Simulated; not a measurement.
A CCSD(T) single point on C$_{2}$H$_{7}$Al$_{2}$Cl, SMILES `[CH3][Al]([AlH2])[CH2]Cl`.

```yaml
crystal:
  periodic: [false, false, false]
  atoms:
    - {symbol: C, position_ang: [-1.766552, 0.190671, 0.979195]}
    - {symbol: Al, position_ang: [0.000160, -0.001183, 0.158549]}
    - {symbol: Al, position_ang: [1.917442, 1.733271, -0.006648]}
    - {symbol: C, position_ang: [0.363250, -1.745368, -0.699000]}
    - {symbol: Cl, position_ang: [-0.241044, -0.826686, -2.185013]}
    - {symbol: H, position_ang: [-2.154720, 1.209220, 0.897408]}
    - {symbol: H, position_ang: [-1.716579, -0.046784, 2.048165]}
    - {symbol: H, position_ang: [-2.496287, -0.488748, 0.529398]}
    - {symbol: H, position_ang: [1.698667, 3.306932, 0.159388]}
    - {symbol: H, position_ang: [3.419685, 1.284114, -0.318635]}
    - {symbol: H, position_ang: [1.366719, -2.081457, -0.947886]}
    - {symbol: H, position_ang: [-0.313741, -2.589084, -0.580821]}
basis:
  gaussian: {orbitals: def2-TZVPP}
correlation: {method: ccsd_t}
```

```sh
$ dft run in.yaml --threads 4 --pin off --events-out ev --progress --plain --max-ram 10444MiB
```

Log, shortened:

```
Functional definition: HF
1664 factors; integrals over basis functions are off by at most 1.5e-3 eV
mean field evaluation 1: about -27838.7128 eV, gradient 3.3e1 eV
mean field evaluation 2: about -27838.9293 eV, gradient 3.3e1 eV
mean field evaluation 4: about -27842.3384 eV, gradient 3.4e0 eV
mean field evaluation 8: about -27842.4012 eV, gradient 2.2e-1 eV
mean field -27842.40143649 eV, -1023.1893805335 hartree, gradient 6.3e-6 eV, S^2 0.000000; 0 other end points of the search recorded, 0 dependent functions left out
17 core orbitals not correlated: weight in the atoms' cores, before any rotation towards them, 1.000 or more for the frozen orbitals, at most 0.000 for the correlated occupied ones
reference -27842.40143649 eV, -1023.1893805335 hartree; 14, 14 occupied and 255, 255 virtual orbitals, 1664 factors
second order -19.00875050 eV of doubles, -0.00000000 eV of singles
cycle   1  -20.17143056 eV  change    -1.2e0 eV  update   9.9e-2
cycle   2  -20.74314775 eV  change   -5.7e-1 eV  update   3.1e-2
cycle   3  -20.82639092 eV  change   -8.3e-2 eV  update   1.3e-2
cycle   4  -20.81911289 eV  change    7.3e-3 eV  update   3.7e-3
cycle   5  -20.81847052 eV  change    6.4e-4 eV  update   1.4e-3
cycle   6  -20.81839865 eV  change    7.2e-5 eV  update   4.8e-4
cycle   7  -20.81829679 eV  change    1.0e-4 eV  update   2.1e-4
cycle   8  -20.81832958 eV  change   -3.3e-5 eV  update   1.0e-4
cycle   9  -20.81835214 eV  change   -2.3e-5 eV  update   4.5e-5
cycle  10  -20.81832811 eV  change    2.4e-5 eV  update   2.0e-5
perturbative correction -0.84277667 eV, -0.0309714714 hartree
Total energy: -27864.06254128 eV, -1023.9854114519 hartree
```

It took 5.1 min on 4 threads of an Arm Neoverse N1 on a shared host, with 7.8 GiB of host memory at the peak.

The correlation energy is -21.661 eV, 3.9 % of it from (T); the T1 diagnostic reads 0.0108.
